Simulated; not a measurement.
Fl I, 114 electrons, occupied as [Rn] 5f14 6d10 7s2 7p2 (a chosen configuration; the ground configuration is not known).

All-electron calculation, scalar-relativistic Kohn-Sham, r2SCAN, spin-polarised, spherical densities, finite nucleus; open shells are filled with parallel spins first (spin-orbit coupling, left out, can overturn this in heavy ions); meta-GGA in the generalised Kohn-Sham scheme; Fermi nuclear charge, rms radius 6.1 fm (estimated from 0.836 A^(1/3) + 0.57 fm). Program: a radial shooting solver on a logarithmic mesh with Libxc functionals.

Energy parts (eV):
part                       energy
total                 -1339815.55
kinetic                1802604.75
electron-nucleus      -3596857.30
Hartree                 473637.65
exchange-correlation    -19200.65

Orbitals (lengths in bohr, moments of r in powers of bohr; r(max) is where P^2 peaks):
[
 {"orbital": "1s up", "occ.": "1", "eigenvalue (eV)": "-202026.6", "<r>": "0.009467", "<1/r>": "196.4", "<r^4>": "5.537e-08", "r(max)": "0.005005"},
 {"orbital": "1s down", "occ.": "1", "eigenvalue (eV)": "-202026.6", "<r>": "0.009467", "<1/r>": "196.4", "<r^4>": "5.537e-08", "r(max)": "0.005005"},
 {"orbital": "2s down", "occ.": "1", "eigenvalue (eV)": "-41550.81", "<r>": "0.03978", "<1/r>": "46.36", "<r^4>": "6.644e-06", "r(max)": "0.03306"},
 {"orbital": "2s up", "occ.": "1", "eigenvalue (eV)": "-41550.81", "<r>": "0.03978", "<1/r>": "46.36", "<r^4>": "6.644e-06", "r(max)": "0.03306"},
 {"orbital": "2p up", "occ.": "3", "eigenvalue (eV)": "-30792.38", "<r>": "0.04059", "<1/r>": "32.17", "<r^4>": "8.425e-06", "r(max)": "0.03107"},
 {"orbital": "2p down", "occ.": "3", "eigenvalue (eV)": "-30792.38", "<r>": "0.04059", "<1/r>": "32.17", "<r^4>": "8.425e-06", "r(max)": "0.03107"},
 {"orbital": "3s up", "occ.": "1", "eigenvalue (eV)": "-11208.34", "<r>": "0.1041", "<1/r>": "16.42", "<r^4>": "0.0002377", "r(max)": "0.09611"},
 {"orbital": "3s down", "occ.": "1", "eigenvalue (eV)": "-11208.33", "<r>": "0.1041", "<1/r>": "16.42", "<r^4>": "0.0002377", "r(max)": "0.09611"},
 {"orbital": "3p up", "occ.": "3", "eigenvalue (eV)": "-8340.554", "<r>": "0.1145", "<1/r>": "12.61", "<r^4>": "0.0003653", "r(max)": "0.1053"},
 {"orbital": "3p down", "occ.": "3", "eigenvalue (eV)": "-8340.549", "<r>": "0.1145", "<1/r>": "12.61", "<r^4>": "0.0003653", "r(max)": "0.1053"},
 {"orbital": "3d up", "occ.": "5", "eigenvalue (eV)": "-6661.229", "<r>": "0.1060", "<1/r>": "11.29", "<r^4>": "0.0002979", "r(max)": "0.08761"},
 {"orbital": "3d down", "occ.": "5", "eigenvalue (eV)": "-6661.225", "<r>": "0.1060", "<1/r>": "11.29", "<r^4>": "0.0002979", "r(max)": "0.08761"},
 {"orbital": "4s up", "occ.": "1", "eigenvalue (eV)": "-3242.274", "<r>": "0.2221", "<1/r>": "7.154", "<r^4>": "0.004420", "r(max)": "0.2134"},
 {"orbital": "4s down", "occ.": "1", "eigenvalue (eV)": "-3242.265", "<r>": "0.2221", "<1/r>": "7.154", "<r^4>": "0.004419", "r(max)": "0.2134"},
 {"orbital": "4p up", "occ.": "3", "eigenvalue (eV)": "-2313.885", "<r>": "0.2507", "<1/r>": "5.751", "<r^4>": "0.007363", "r(max)": "0.2403"},
 {"orbital": "4p down", "occ.": "3", "eigenvalue (eV)": "-2313.877", "<r>": "0.2507", "<1/r>": "5.751", "<r^4>": "0.007363", "r(max)": "0.2403"},
 {"orbital": "4d up", "occ.": "5", "eigenvalue (eV)": "-1672.911", "<r>": "0.2593", "<1/r>": "5.127", "<r^4>": "0.009006", "r(max)": "0.2434"},
 {"orbital": "4d down", "occ.": "5", "eigenvalue (eV)": "-1672.903", "<r>": "0.2593", "<1/r>": "5.127", "<r^4>": "0.009005", "r(max)": "0.2434"},
 {"orbital": "4f up", "occ.": "7", "eigenvalue (eV)": "-1087.786", "<r>": "0.2458", "<1/r>": "4.754", "<r^4>": "0.008111", "r(max)": "0.2051"},
 {"orbital": "4f down", "occ.": "7", "eigenvalue (eV)": "-1087.778", "<r>": "0.2458", "<1/r>": "4.754", "<r^4>": "0.008111", "r(max)": "0.2051"},
 {"orbital": "5s up", "occ.": "1", "eigenvalue (eV)": "-858.5605", "<r>": "0.4385", "<1/r>": "3.376", "<r^4>": "0.06384", "r(max)": "0.4253"},
 {"orbital": "5s down", "occ.": "1", "eigenvalue (eV)": "-858.5344", "<r>": "0.4385", "<1/r>": "3.376", "<r^4>": "0.06384", "r(max)": "0.4253"},
 {"orbital": "5p up", "occ.": "3", "eigenvalue (eV)": "-550.5574", "<r>": "0.5088", "<1/r>": "2.743", "<r^4>": "0.1180", "r(max)": "0.4891"},
 {"orbital": "5p down", "occ.": "3", "eigenvalue (eV)": "-550.5392", "<r>": "0.5088", "<1/r>": "2.743", "<r^4>": "0.1180", "r(max)": "0.4891"},
 {"orbital": "5d up", "occ.": "5", "eigenvalue (eV)": "-315.0131", "<r>": "0.5720", "<1/r>": "2.350", "<r^4>": "0.1996", "r(max)": "0.5368"},
 {"orbital": "5d down", "occ.": "5", "eigenvalue (eV)": "-314.9911", "<r>": "0.5719", "<1/r>": "2.350", "<r^4>": "0.1996", "r(max)": "0.5368"},
 {"orbital": "6s up", "occ.": "1", "eigenvalue (eV)": "-164.4352", "<r>": "0.8859", "<1/r>": "1.558", "<r^4>": "1.069", "r(max)": "0.8368"},
 {"orbital": "6s down", "occ.": "1", "eigenvalue (eV)": "-164.3665", "<r>": "0.8862", "<1/r>": "1.558", "<r^4>": "1.071", "r(max)": "0.8368"},
 {"orbital": "5f up", "occ.": "7", "eigenvalue (eV)": "-99.8115", "<r>": "0.6724", "<1/r>": "1.926", "<r^4>": "0.4512", "r(max)": "0.5875"},
 {"orbital": "5f down", "occ.": "7", "eigenvalue (eV)": "-99.7786", "<r>": "0.6724", "<1/r>": "1.926", "<r^4>": "0.4512", "r(max)": "0.5874"},
 {"orbital": "6p up", "occ.": "3", "eigenvalue (eV)": "-79.1584", "<r>": "1.109", "<1/r>": "1.191", "<r^4>": "2.735", "r(max)": "1.017"},
 {"orbital": "6p down", "occ.": "3", "eigenvalue (eV)": "-79.1575", "<r>": "1.109", "<1/r>": "1.191", "<r^4>": "2.730", "r(max)": "1.017"},
 {"orbital": "6d up", "occ.": "5", "eigenvalue (eV)": "-17.6606", "<r>": "1.554", "<1/r>": "0.8360", "<r^4>": "13.27", "r(max)": "1.293"},
 {"orbital": "6d down", "occ.": "5", "eigenvalue (eV)": "-17.4800", "<r>": "1.532", "<1/r>": "0.8448", "<r^4>": "11.93", "r(max)": "1.292"},
 {"orbital": "7s up", "occ.": "1", "eigenvalue (eV)": "-16.3184", "<r>": "2.205", "<1/r>": "0.5842", "<r^4>": "47.00", "r(max)": "1.901"},
 {"orbital": "7s down", "occ.": "1", "eigenvalue (eV)": "-15.3332", "<r>": "2.130", "<1/r>": "0.6054", "<r^4>": "39.39", "r(max)": "1.872"},
 {"orbital": "7p up", "occ.": "2", "eigenvalue (eV)": "-3.8591", "<r>": "3.502", "<1/r>": "0.3575", "<r^4>": "336.0", "r(max)": "2.837"}
]

The highest occupied level is 7p up at -3.859 eV. Summed over all electrons, <r^2> = 92.02 bohr^2, which gives a Langevin (diamagnetic) susceptibility term of -72.9 x 10^-6 cm^3/mol. The spin density at the nucleus is -240.0 e/bohr^3 (1s -4.0, 2s 2.5, 3s 1.5, 4s 0.5, 5s 1.7, 6s 6.5, 7s -248.8). The density falls to 0.001 e/bohr^3 at r = 4.82 bohr.

Run on one thread of a shared host, so times are rough (Arm Neoverse N1): 0.45 s of CPU time, 0.45 s wall, 11 iterations on 2440 mesh points.
